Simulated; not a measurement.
Results of a calculation; reference values are marked as such.
Question: Valence configurations of the lawrencium ion Lr2+ (all share [Rn]). Level of theory: Dirac Kohn-Sham, BLYP, spin-unpolarised, spherical densities, point nucleus; open shells are shared between the two j in proportion to 2j + 1 (a radial shooting solver on a logarithmic mesh with Libxc functionals). Order these by energy: 5f13.5 7s1.5; 5f13.5 6d1 7s0.5; 5f14 7p1; 5f14 7s1; 5f13 7s1 7p1; 5f14 7s0.5 7p0.5; 5f13 7s2; 5f12 7s1 7p2; 5f13.5 7s1 7p0.5; 5f13.5 6d0.5 7s1.

Answer: From the lowest, in eV above it: 5f14 7s1 0.000; 5f14 7s0.5 7p0.5 3.263; 5f13.5 7s1.5 5.257; 5f13.5 6d0.5 7s1 6.495; 5f14 7p1 6.584; 5f13.5 6d1 7s0.5 7.809; 5f13.5 7s1 7p0.5 8.685; 5f13 7s2 11.851; 5f13 7s1 7p1 19.105; 5f12 7s1 7p2 45.382. NIST lists [Rn] 5f14 7s1 as the ground configuration; this level of theory agrees among the configurations tried. The energies are those of spherical spin-averaged densities, not of single terms.

Time and hardware: 10 timed runs behind this needed 0.24 to 0.28 s of wall time each (median 0.26 s), on one thread (processor not recorded).
